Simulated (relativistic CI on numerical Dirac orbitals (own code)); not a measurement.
Radial Dirac CI calculation of Bh I.

Command:

```sh
python run_levels.py task.json out
```

Input:

```
atom Bh  Z=107  charge=0  electrons=107
nucleus A=270  rms_radius_fm=5.9733
hamiltonian dirac-coulomb  breit=on  qed=on  c_scale=1.25
orbitals kli  potential=per-configuration
slater_scale 1
correlation none
mixing on
grid step=0.0125 r_max=323.6
scf mixing=0.4 start=green max_iterations=150 tolerance=2e-08 node_fill=0.05
configurations
  [Rn] 5f14 6d5 7s2
end
```

Output:

```
SCF 1: [Rn] 5f14 6d5 7s2
 iter      energy (Ha)   residual   last orbital (Ha)
    1    -39471.258757   1.66e+00     -0.42364
    2    -39484.056531   7.57e-01     -0.25529
    3    -39485.350040   4.11e-01     -0.30457
    4    -39485.815811   2.73e-02     -0.36424
    5    -39485.814692   2.01e-02     -0.36786
    6    -39485.820468   2.23e-03     -0.36681
    7    -39485.820733   8.11e-04     -0.36761
    8    -39485.820694   2.06e-04     -0.36780
    9    -39485.820670   4.55e-05     -0.36786
   10    -39485.820664   2.93e-05     -0.36788
   11    -39485.820663   1.01e-06     -0.36789
   12    -39485.820663   3.05e-07     -0.36789
   13    -39485.820663   5.57e-08     -0.36789
   14    -39485.820663   1.56e-08     -0.36789
orbital energies (Ha): 5f5/2 -1.7566  5f7/2 -1.6567  6s -3.0388  6p1/2 -2.0564  6p3/2 -1.5601  7s -0.3679  6d3/2 -0.3818  6d5/2 -0.3418
configuration averages (Ha): Dirac-Coulomb, Breit, QED
  6d5                         -39485.820663   38.670696   31.536340
levels: no., configuration, term, J, E (cm-1), weight
   1 6d5                    6S   5/2              0.0  0.90
   2 6d5                    4G   5/2          15186.8  0.40
   3 6d5                    4G   7/2          18058.1  0.77
   4 6d5                    4G   11/2         18853.8  0.84
   5 6d5                    4G   5/2          19068.6  0.39
   6 6d5                    4P   3/2          19110.1  0.49
   7 6d5                    4G   9/2          19334.9  0.90
   8 6d5                    4P   1/2          21103.4  0.67
   9 6d5                    4D   7/2          23529.8  0.76
  10 6d5                    4D   5/2          25273.0  0.43
  11 6d5                    4D   1/2          26088.4  0.70
  12 6d5                    2I   11/2         26449.2  0.77
  13 6d5                    4D   3/2          27031.4  0.47
  14 6d5                    2I   13/2         28772.0  1.00
lowest total energy -39415.766091 Ha
end: converged
```

Against the reference input this run has: speed of light × 1.25. The reference run ends at -41655.704370 Ha with Breit and QED terms. With a changed speed of light or nuclear radius the levels are not those of the real ion, and the QED model is not rescaled.

With so few configurations and no correlation, terms lie too far apart (by 10 to 50 % or more near neutrality), their order can be wrong, and levels of other configurations are missing. Terms and fine structure of an open d or f shell near neutrality can be off by tens of per cent either way.
